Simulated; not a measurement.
The numbers below are computed, except where a source is named.
Si3+, 11 electrons, occupied as [Ne] 3s1 (the NIST ground configuration). Level of theory: Dirac Kohn-Sham, BLYP, spin-unpolarised, spherical densities, point nucleus (a radial shooting solver on a logarithmic mesh with Libxc functionals).

Unscreened Slater integrals over Kohn-Sham orbitals (cm^-1). Large and small components are both included.

integral          value
F0(3s1/2,3s1/2)  107160
F0(3s1/2,2p3/2)  141640
G1(3s1/2,2p3/2)   11441
F0(3s1/2,2p1/2)  141700
G1(3s1/2,2p1/2)   11431
F0(3s1/2,2s1/2)  140650
G0(3s1/2,2s1/2)  9086.2
F0(2p3/2,2p3/2)  377600
F2(2p3/2,2p3/2)  173190
F0(2p3/2,2p1/2)  378390
G2(2p3/2,2p1/2)  173300
F0(2p3/2,2s1/2)  361800
G1(2p3/2,2s1/2)  215770
F0(2p1/2,2p1/2)  379180
F0(2p1/2,2s1/2)  362460
G1(2p1/2,2s1/2)  215790
F0(2s1/2,2s1/2)  351600

The run behind this needed 0.07 s (wall time) on one thread of Arm Neoverse N1. The host was shared, so the time is rough.
